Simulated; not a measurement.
Problem. The mean radii <r> (bohr) of the occupied orbitals of an atom or ion are listed with their occupations. All-electron calculation, Dirac Kohn-Sham, BLYP, spin-unpolarised, spherical densities, finite nucleus; Fermi nuclear charge, rms radius of each element as measured or else 0.836 A^(1/3) + 0.57 fm. Program: a radial shooting solver on a logarithmic mesh with Libxc functionals.

| orbital | occ. | <r> |
|---|---|---|
| 1s1/2 | 2 | 0.01260 |
| 2s1/2 | 2 | 0.05200 |
| 2p1/2 | 2 | 0.04175 |
| 2p3/2 | 4 | 0.05266 |
| 3s1/2 | 2 | 0.1345 |
| 3p1/2 | 2 | 0.1257 |
| 3p3/2 | 4 | 0.1444 |
| 3d3/2 | 4 | 0.1240 |
| 3d5/2 | 6 | 0.1294 |
| 4s1/2 | 2 | 0.2725 |
| 4p1/2 | 2 | 0.2674 |
| 4p3/2 | 4 | 0.2954 |
| 4d3/2 | 4 | 0.2823 |
| 4d5/2 | 1 | 0.2898 |

Name the element and its charge. Open shells, if any, fill j = l - 1/2 first.

Solution. Z = 97, berkelium, charge +56: Bk56+ in [Kr] 4d5. The 1s radius gives Z: for a bare nucleus <r> = (2 gamma + 1)/(2Z) with gamma = sqrt(1 - (Z/c)^2), 0.01244 bohr for Z = 97, and screening makes it slightly larger (0.01260 here). The occupations add up to 41, and the charge is Z minus that.

Run time: the run behind this took 0.1 s (wall time) on one thread (processor not recorded).
